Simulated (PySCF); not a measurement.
The vertical singlet excitations below were computed for one of the candidates. Method: PySCF, TDDFT CAM-B3LYP/def2-SVPD, vertical, gas phase, core orbitals frozen in the response. Geometries: GFN2-xTB, one conformer each.

```tsv
state	λ (nm)	f
S1	226.5	0.011
S2	200.5	0.0086
S3	190.9	0.023
S4	188.7	0.0039
S5	181.7	0.0019
S6	178.1	0.0040
S7	174.6	0.523
S8	174.0	0.702
```

Orbital energies (eV): HOMO-3 -11.51, HOMO-2 -8.79, HOMO-1 -8.69, HOMO -8.40, LUMO 0.63, LUMO+1 0.81, LUMO+2 1.25.

Problem. Which candidate is it? All have the formula C7H8FN.
A. `NCc1ccccc1F`
B. `CNC1=CC=C(F)C=C1`
C. `C#CC1=C(F)N(C)CC1`
D. `N#C/C=C1\CC[C@@H](F)C1`

Solution. A. Its S1 lies at 5.47 eV; the nearest of the others has S1 at 5.96 eV. S1 is HOMO→LUMO (63%), HOMO-2→LUMO+1 (33%). Löwdin shares by element: HOMO carbon 70% or more (atoms not listed hold the other 30%); LUMO carbon 70% or more (atoms not listed hold the other 30%). At the same level the other candidates give, for their lowest levels:
- `C#CC1=C(F)N(C)CC1`: 252 nm (f 0.288); 237 nm (f 0.115); 228 nm (f 0.051); 209 nm (f 0.002); 205 nm (f 0.023); T1 3.22 eV; HOMO -6.74, LUMO 0.90 eV
- `CNc1ccc(F)cc1`: 270 nm (f 0.053); 230 nm (f 0.003); 222 nm (f 0.194); 205 nm (f 0.010); 195 nm (f 0.001); T1 3.64 eV; HOMO -6.94, LUMO 0.70 eV
- `N#C/C=C1\CC[C@@H](F)C1`: 208 nm (f 0.429); 187 nm (f 0.002); 181 nm (f 0.000); 170 nm (f 0.001); 165 nm (f 0.002); T1 3.58 eV; HOMO -8.99, LUMO -0.32 eV

Shape of the structure used: `[NH2:1][CH2:2][c:3]1[cH:4][cH:5][cH:6][cH:7][c:8]1[F:9]`: N1–C2–C3–C4 -3°, H–N1–C2–C3 -60°, H–N1–C2–C3 61°.
Triplets come from the Tamm–Dancoff approximation.

Run times: 4 timed runs behind this (TDDFT CAM-B3LYP/def2-SVPD; inputs of 17 atoms) took 47 s to 2.3 min of wall time each, on one thread of Arm Neoverse V1 (where recorded). Some hosts were shared with other jobs.
